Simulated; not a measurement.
`C#[C][Zr]([Cl])([Cl])[Cl]` + `C[O][In]([CH3])[NH2]` → `C#[C][Zr]([Cl])([Cl])[O]C` + `[CH3][In]([NH2])[Cl]`  (redistribution)

Calculated with an electronic-structure code (gas phase, PBE0-D4/def2-TZVP geometries, no zero-point term in ΔE). CCSD(T)/CBS is the MP2 limit (def2-TZVPP, def2-QZVPP) plus CCSD(T) − MP2 in def2-TZVPP, frozen cores. Functionals use def2-TZVPP. B3LYP here is the variant with VWN-RPA as its local correlation; programs differ in this. HSE06 is defined as in plane-wave codes. def2 core potentials past Kr. For In, Zr outer-core shells are correlated without core-valence functions, which leaves a few kJ/mol of doubt a bond. One conformer a species, not always the lowest.

Problem. Is it downhill or uphill in electronic energy at CCSD(T)/CBS, and by how much? (Best estimate.)

Solution. The calculation gave: Downhill: ΔE = -23.3 kcal/mol.

Problem. What do these levels give: r2SCAN-D4, B97M-V, PBE0-D4, B3LYP-D4, B2PLYP, BLYP, r2SCAN0, HSE06, CCSD(T)/def2-SVP, MP2/def2-TZVPP, SCS-MP2/def2-QZVPP, CCSD/CBS(def2)? (Best estimate.)

Solution. Computed: r2SCAN-D4 -23.6, B97M-V -23.5, PBE0-D4 -24.6, B3LYP-D4 -24.4, B2PLYP -24.7, BLYP -23.6, r2SCAN0 -25.0, HSE06 -24.8, CCSD(T)/def2-SVP -27.3, MP2/def2-TZVPP -24.4, SCS-MP2/def2-QZVPP -24.2, CCSD/CBS(def2) -24.3 kcal/mol.

Largest T1 diagnostic among the species: 0.016.

At CCSD(T), def2-SVP lies −4.0 kcal/mol from the extrapolated value and def2-TZVPP −1.1 kcal/mol. From BLYP to BHLYP (50 % exact exchange), in def2-TZVPP and without D4, ΔE moves by −3.0 kcal/mol. In def2-TZVPP, CCSD(T) changes the Hartree–Fock value by +4.5 kcal/mol (the triples alone add +1.0 kcal/mol) and MP2 changes it by +4.6 kcal/mol.

Wall-clock times of runs on species here (7 to 13 atoms): PBE0-D4/def2-TZVPP single point (4 runs), 2.7 to 17 s each on 2 to 4 threads, plus one NVIDIA H100 GPU for one of the runs; PBE0-D4/def2-TZVP vibrational analysis (4 runs), 2 to 2.9 min each on 2 to 4 threads, plus one NVIDIA H100 GPU for 2 of the runs. They ran on AMD EPYC 7R13 or Arm Neoverse V1 (where recorded). Some hosts and some GPUs were shared with other jobs. The program was a development build.
